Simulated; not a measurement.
Reactions of `[CH3][Al]([OH])[SiH3]`.

Isolated molecules relaxed with PBE0-D4/def2-TZVP; ΔE leaves out vibrations. CCSD(T)/CBS adds triple-zeta CCSD(T) − MP2 to the extrapolated MP2 energy (def2 sets, frozen cores). DFT in def2-TZVPP. Scalar relativity is left out up to krypton. Each species was taken in one conformer, which may not be the lowest. Close contacts that the SMILES don't draw, and that count in the energies: Al···F 1.96 Å in `F[CH](F)[AlH2]`; Al···F 1.99 Å in `F[CH](F)[AlH][SiH3]`.

```csv
reaction,CCSD(T)/CBS(def2) (kJ/mol)
`[CH3][Al]([OH])[SiH3]` + `NC(N)S` → `NC(S)N[SiH3]` + `[CH3][AlH][OH]`,-42
`[CH3][Al]([OH])[SiH3]` + `CCSS` → `CCSS[SiH3]` + `[CH3][AlH][OH]`,-52
`[CH3][Al]([OH])[SiH3]` + `F[CH](F)[AlH2]` → `F[CH](F)[AlH][SiH3]` + `[CH3][AlH][OH]`,1
`[CH3][Al]([OH])[SiH3]` + `OC1(O)BC1` → `COC1(O)BC1` + `[OH][AlH][SiH3]`,91
`[CH3][Al]([OH])[SiH3]` + `C=N[SiH2]N` → `C=N[SiH2]N[SiH3]` + `[CH3][AlH][OH]`,?
`[CH3][Al]([OH])[SiH3]` + `[F][ZnH]` → `[CH3][Zn][F]` + `[OH][AlH][SiH3]`,?
`[CH3][Al]([OH])[SiH3]` + `N=C=C(O)F` → `OC(F)=C=N[SiH3]` + `[CH3][AlH][OH]`,-41
`[CH3][Al]([OH])[SiH3]` + `CC(=O)F` → `[OH][Al]([F])[SiH3]` + `CC(C)=O`,-174
`[CH3][Al]([OH])[SiH3]` + `[SiH3][SiH2]BS` → `[CH3][AlH][SiH3]` + `OB(S)[SiH2][SiH3]`,41
`[CH3][Al]([OH])[SiH3]` + `BCBCl` → `BC([SiH3])BCl` + `[CH3][AlH][OH]`,?
```

(1) Fill in the missing values. (An estimate is asked.)

Largest T1 diagnostic: 0.018, for `[F][ZnH]`.

## Answers

(1) The calculation gave: `[CH3][Al]([OH])[SiH3]` + `C=N[SiH2]N` → `C=N[SiH2]N[SiH3]` + `[CH3][AlH][OH]`: -47.9 kJ/mol; `[CH3][Al]([OH])[SiH3]` + `[F][ZnH]` → `[CH3][Zn][F]` + `[OH][AlH][SiH3]`: +14.6 kJ/mol; `[CH3][Al]([OH])[SiH3]` + `BCBCl` → `BC([SiH3])BCl` + `[CH3][AlH][OH]`: -22.2 kJ/mol.

Wall-clock times of runs on species here (3 to 13 atoms): PBE0-D4/def2-TZVPP single point (25 runs), 0.75 to 12 s each; PBE0-D4/def2-TZVP relaxation (25 runs), 4.9 s to 1.9 min each; CCSD(T)/def2-TZVPP single point (23 runs), 14 s to 7 min each; PBE0-D4/def2-TZVP vibrational analysis (19 runs), 9.5 s to 9.5 min each. They ran on 2 to 4 threads of various AMD EPYC, Arm Neoverse and Intel Xeon processors (where recorded). Some hosts were shared, so the times are rough. The program was a development build.
